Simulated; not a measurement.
Basis-set series for `C=N[SiH2]Cl`. Charge 0, multiplicity 1. All single points use the PBE0-D4/def2-TZVP geometry. It is one conformer, not always the lowest.

Z-matrix (Å, degrees):
```
Si
N 1 1.722
Cl 1 2.066 2 113.1
H 1 1.478 2 108.1 3 119.3
H 1 1.478 2 108.1 3 -119.3
C 2 1.257 1 127.9 3 -0.0
H 6 1.099 2 123.9 1 0.0
H 6 1.096 2 120.1 1 -180.0
```

| functional | basis | functions | energy (Eh) | HOMO (eV) | LUMO (eV) |
| --- | --- | --- | --- | --- | --- |
| PBE0-D4 | def2-SVP | 84 | -844.30398 | -7.47 | -1.09 |
| PBE0-D4 | def2-QZVPP | 374 | -844.70644 | -7.61 | -1.33 |
| ωB97M-V | def2-SVP | 84 | -844.60098 | -9.76 | 1.26 |
| ωB97M-V | def2-QZVPP | 374 | -845.00526 | -9.93 | 0.85 |

**Question.** Give the rows for def2-TZVPP. (Best estimate.)

**Answer.** Computed: 
```json
{"functional": "PBE0-D4", "basis": "def2-TZVPP", "functions": "202", "energy (Eh)": "-844.67739", "HOMO (eV)": "-7.59", "LUMO (eV)": "-1.27"}
{"functional": "ωB97M-V", "basis": "def2-TZVPP", "functions": "202", "energy (Eh)": "-844.97788", "HOMO (eV)": "-9.90", "LUMO (eV)": "0.97"}
```

Positive LUMOs are unbound and depend on the basis.

Wall times of runs on this molecule (8 atoms): PBE0-D4/def2-SVP single point, 1.2 s; PBE0-D4/def2-QZVPP single point, 9 s; wB97M-V/def2-TZVPP single point, 14 s; PBE0-D4/def2-TZVP vibrational analysis, 2 min. They ran on 2 threads of Arm Neoverse V1. The hosts were shared with other jobs. The program was a development build.
